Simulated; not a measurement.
Reactions of CH3BF2Se (`C[Se]B(F)F`).

Isolated molecules relaxed with PBE0-D4/def2-TZVP; ΔE leaves out vibrations. CCSD(T)/CBS is the MP2 limit (def2-TZVPP, def2-QZVPP) plus CCSD(T) − MP2 in def2-TZVPP, frozen cores. This one scheme is used for every species, atoms too. DFT in def2-TZVPP. No spin–orbit coupling; open shells (•) take unrestricted orbitals. Spin–orbit coupling would lower the free atoms: a little for B, C, F; clearly for Se. Bonds to Ga, Se are less sure, by a few kJ/mol each and by 10 to 20 or more in all where they break to atoms, as the def2 sets lack core-valence functions. Scalar relativity is left out up to krypton. One conformer a species, not always the lowest.

| reaction | B2PLYP (kJ/mol) | HF/CBS(def2) (kJ/mol) | CCSD(T)/CBS(def2) (kJ/mol) |
| --- | --- | --- | --- |
| `C[Se]B(F)F` + `[OH][Ga]([OH])[Cl]` → `C[O][Ga]([OH])[Cl]` + `FB(F)[SeH]` | 56 | 47 | 60 |
| `C[Se]B(F)F` + HCl → `C[Se]B(F)Cl` + H–F | 61 | 80 | 52 |
| `C[Se]B(F)F` + `CCO` → `CCOB(F)F` + `C[SeH]` | -80 | -100 | -76 |
| `C[Se]B(F)F` + H₂ → `C[Se]BF` + H–F | 123 | 123 | 117 |
| `C[Se]B(F)F` + HCl → `FB(F)Cl` + `C[SeH]` | -21 | -31 | -15 |
| `C[Se]B(F)F` + `[F][GaH][F]` → `C[Se][Ga]([F])[F]` + `FBF` | -42 | -50 | -43 |
| `C[Se]B(F)F` + H₂ → `FB(F)[SeH]` + CH₄ | -74 | -90 | -69 |
| `C[Se]B(F)F` → B• + C• + 2 F• + 3 H• + Se• | 3180 | 2396 | 3208 |
| `C[Se]B(F)F` + H₂O → `OB(F)F` + `C[SeH]` | -77 | -99 | -67 |
| `C[Se]B(F)F` + H₂S → `FB(F)S` + `C[SeH]` | -5 | -9 | 0 |

Largest T1 diagnostic: 0.015, for `[F][GaH][F]`.

Wall-clock times of runs on species here (2 to 11 atoms): PBE0-D4/def2-TZVPP single point (21 runs), 0.05 to 4.6 s each; PBE0-D4/def2-TZVP vibrational analysis (20 runs), 0.15 s to 4.2 min each. They ran on 2 to 4 threads of various AMD EPYC, Arm Neoverse and Intel Xeon processors (where recorded). Some hosts were shared, so the times are rough. The program was a development build.
